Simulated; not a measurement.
Lr34+, configuration [Xe] 4f14 5d1 (the NIST ground configuration). All-electron calculation, scalar-relativistic Kohn-Sham, LB94 model potential, spin-polarised, spherical densities, finite nucleus; open shells are filled with parallel spins first (spin-orbit coupling, left out, can overturn this in heavy ions); Fermi nuclear charge, rms radius 5.95 fm (estimated from 0.836 A^(1/3) + 0.57 fm). Program: a radial shooting solver on a logarithmic mesh with Libxc functionals.

Normalised radial functions P(r) = r R(r), r in bohr:

r	5s up	5d down
0.0006368	0.1878	0.0000
0.0007237	0.2023	0.0000
0.0008225	0.2175	0.0000
0.0009424	0.2342	0.0001
0.001071	0.2505	0.0001
0.001227	0.2682	0.0001
0.001395	0.2851	0.0002
0.001585	0.3019	0.0002
0.001816	0.3192	0.0003
0.002064	0.3347	0.0004
0.002346	0.3489	0.0006
0.002688	0.3617	0.0008
0.003055	0.3710	0.0012
0.003472	0.3767	0.0016
0.003977	0.3777	0.0023
0.004521	0.3726	0.0032
0.005179	0.3595	0.0045
0.005886	0.3385	0.0062
0.00669	0.3077	0.0086
0.007665	0.2630	0.0121
0.008711	0.2086	0.0167
0.009901	0.1417	0.0229
0.01134	0.0573	0.0319
0.01289	-0.0336	0.0433
0.01465	-0.1329	0.0584
0.01679	-0.2429	0.0797
0.01908	-0.3444	0.1058
0.02186	-0.4406	0.1414
0.02484	-0.5098	0.1837
0.02824	-0.5466	0.2354
0.03235	-0.5376	0.3011
0.03677	-0.4736	0.3724
0.04179	-0.3506	0.4507
0.04788	-0.1575	0.5365
0.05441	0.0698	0.6120
0.06234	0.3314	0.6748
0.07085	0.5578	0.7033
0.08053	0.7191	0.6868
0.09226	0.7686	0.6038
0.1049	0.6651	0.4531
0.1192	0.4077	0.2308
0.1365	-0.0018	-0.0696
0.1552	-0.4415	-0.3812
0.1764	-0.8295	-0.6731
0.2021	-1.0613	-0.8972
0.2297	-1.0200	-0.9674
0.2631	-0.6699	-0.8466
0.2991	-0.1051	-0.5398
0.3399	0.5650	-0.0793
0.3894	1.2163	0.4946
0.4426	1.6220	1.0064
0.503	1.7474	1.3855
0.5763	1.5865	1.5628
0.655	1.2488	1.4990
0.7444	0.8521	1.2550
0.8529	0.4816	0.8949
0.9694	0.2380	0.5610
1.111	0.0924	0.2876
1.262	0.0309	0.1282
1.435	0.0082	0.0471
1.644	0.0015	0.0128
1.868	0.0002	0.0029

5s up: eigenvalue -1480.8 eV, 4 radial nodes at r = 0.0123, 0.0524, 0.136, 0.305 bohr, <r> = 0.506 bohr, 90 % of the charge inside 0.706 bohr. 5d down (empty): eigenvalue -1091.7 eV, 2 radial nodes at r = 0.133, 0.347 bohr, <r> = 0.599 bohr, 90 % of the charge inside 0.846 bohr.

Cost: the run behind this needed 0.28 s of wall time on one thread (processor not recorded).
